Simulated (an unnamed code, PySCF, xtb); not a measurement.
Stretching the O6–H7 bond in AlH5O2 (SMILES O.[OH][AlH2]) (multiplicity 1 held, fragments rigid). Energies count from the point at 0.975 Å.
Geometry at that point (charge 0, multiplicity 1):
```tsv
atom	x (Å)	y (Å)	z (Å)
Al	0.6369	-0.3381	-0.2165
H	1.1816	-1.6142	0.5474
H	1.6371	0.6731	-0.9246
O	-0.9788	-0.4324	-0.8683
H	-1.4064	-1.2539	-1.1093
O	-0.1270	0.9155	1.1627
H	-1.0434	0.9007	0.8291
H	0.1975	1.8242	1.1170
```

```json
[
 {"level": "GFN2-xTB", "energy at R = 3.121 Å (kJ/mol)": "467.2", "cost": "-"},
 {"level": "R-HF/3-21G", "energy at R = 3.121 Å (kJ/mol)": "896.5", "cost": "-"},
 {"level": "R-HF/6-31G*", "energy at R = 3.121 Å (kJ/mol)": "880.9", "cost": "-"},
 {"level": "U-HF/6-31G*", "energy at R = 3.121 Å (kJ/mol)": "398.8", "cost": "-"},
 {"level": "R-PBE/cc-pV(T+d)Z", "energy at R = 3.121 Å (kJ/mol)": "569.3", "cost": "×1"},
 {"level": "U-PBE/cc-pV(T+d)Z", "energy at R = 3.121 Å (kJ/mol)": "466.4", "cost": "-"},
 {"level": "R-r2SCAN/cc-pV(T+d)Z", "energy at R = 3.121 Å (kJ/mol)": "618.1", "cost": "×2"},
 {"level": "U-r2SCAN/cc-pV(T+d)Z", "energy at R = 3.121 Å (kJ/mol)": "487.4", "cost": "-"},
 {"level": "R-B3LYP/cc-pV(T+d)Z", "energy at R = 3.121 Å (kJ/mol)": "639.6", "cost": "×0.5"},
 {"level": "U-B3LYP/cc-pV(T+d)Z", "energy at R = 3.121 Å (kJ/mol)": "505.9", "cost": "-"},
 {"level": "R-wB97X-V/cc-pV(T+d)Z", "energy at R = 3.121 Å (kJ/mol)": "741.9", "cost": "×1"},
 {"level": "U-wB97X-V/cc-pV(T+d)Z", "energy at R = 3.121 Å (kJ/mol)": "543.4", "cost": "-"},
 {"level": "R-MP2/6-31G*", "energy at R = 3.121 Å (kJ/mol)": "667.8", "cost": "-"},
 {"level": "CASSCF(4,3)/cc-pV(T+d)Z", "energy at R = 3.121 Å (kJ/mol)": "476.6", "cost": "-"},
 {"level": "SC-NEVPT2 on CASSCF(4,3)/cc-pV(T+d)Z", "energy at R = 3.121 Å (kJ/mol)": "559.8", "cost": "-"},
 {"level": "FIC-NEVPT4(SD) on CASSCF(4,3)/cc-pV(T+d)Z", "energy at R = 3.121 Å (kJ/mol)": "553.7", "cost": "-"},
 {"level": "FIC-MRCISD on CASSCF(4,3)/cc-pV(T+d)Z", "energy at R = 3.121 Å (kJ/mol)": "539.8", "cost": "-"},
 {"level": "FIC-MRCISD+Q on CASSCF(4,3)/cc-pV(T+d)Z", "energy at R = 3.121 Å (kJ/mol)": "549.9", "cost": "-"}
]
```

The rows run from 398.8 (U-HF/6-31G*) to 896.5 kJ/mol (R-HF/3-21G). The 4 U-functionals in cc-pV(T+d)Z without D3 or D4 span 77.0, from U-PBE to U-wB97X-V.

R- and RO- levels are restricted; in cc, def2 and unpolarised 6-31G sets they are followed outwards from rest. U- levels take the lowest unrestricted solution at each point, which mixes spins at long bonds. Active spaces are followed from a long bond inwards. Levels need not reach the same state.

Correlated levels freeze the cores. Rows in 3-21G, 6-31G* carry no dispersion term and start afresh at each structure (6-31G* with six Cartesian d functions). MP2/6-31G* freezes PySCF's default core.

Doubts at one or more of the structures used: a restricted determinant that unrestricted orbitals would lower (R-HF/3-21G, R-HF/6-31G*, R-PBE/cc-pV(T+d)Z, R-r2SCAN/cc-pV(T+d)Z, R-B3LYP/cc-pV(T+d)Z, R-wB97X-V/cc-pV(T+d)Z, R-MP2/6-31G*); a spin-contaminated determinant (U-HF/6-31G*, U-PBE/cc-pV(T+d)Z, U-r2SCAN/cc-pV(T+d)Z, U-B3LYP/cc-pV(T+d)Z, U-wB97X-V/cc-pV(T+d)Z); active orbitals that take no part (CASSCF(4,3)/cc-pV(T+d)Z, SC-NEVPT2 on CASSCF(4,3)/cc-pV(T+d)Z, FIC-NEVPT4(SD) on CASSCF(4,3)/cc-pV(T+d)Z, FIC-MRCISD on CASSCF(4,3)/cc-pV(T+d)Z, FIC-MRCISD+Q on CASSCF(4,3)/cc-pV(T+d)Z).

Codes used: unnamed code (Gaussian basis) for Hartree–Fock, density functionals and correlated methods; PySCF for 3-21G rows, 6-31G* rows; xtb for the GFN methods. Values without a source in brackets are computed. The GFN methods have no spin term and hold the electronic entropy of 300 K.

Costs are rough ratios of core time to R-PBE/cc-pV(T+d)Z (about 11 s over the structures, on one shared machine); a dash marks a level with no comparable run of its own.

The unnamed code is a program for electronic structure.
